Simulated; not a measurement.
Results of a calculation; reference values are marked as such.
Neutral hydrogen, 1 electrons, occupied as 1s1 (the NIST ground configuration). Code: a radial shooting solver on a logarithmic mesh with Libxc functionals. Model: non-relativistic Kohn-Sham, PBEsol, spin-unpolarised, spherical densities, point nucleus; without spin polarisation the odd electron is poorly described.

Normalised radial functions P(r) = r R(r), r in bohr:

r	1s
0.0932	0.1596
0.1094	0.1843
0.1273	0.2107
0.1482	0.2402
0.174	0.2746
0.2025	0.3107
0.2358	0.3498
0.2767	0.3939
0.3221	0.4382
0.3749	0.4838
0.44	0.5321
0.5122	0.5765
0.5963	0.6176
0.6998	0.6547
0.8147	0.6813
0.9484	0.6969
1.113	0.6986
1.296	0.6840
1.508	0.6524
1.77	0.6009
2.061	0.5363
2.399	0.4599
2.815	0.3726
3.277	0.2896
3.815	0.2125
4.477	0.1429
5.212	0.0905
6.068	0.0523

1s: eigenvalue -6.332 eV, 0 radial nodes, <r> = 1.65 bohr, 90 % of the charge inside 2.98 bohr.

Time and hardware: the run behind this took 0.03 s (wall time) on one thread (processor not recorded).
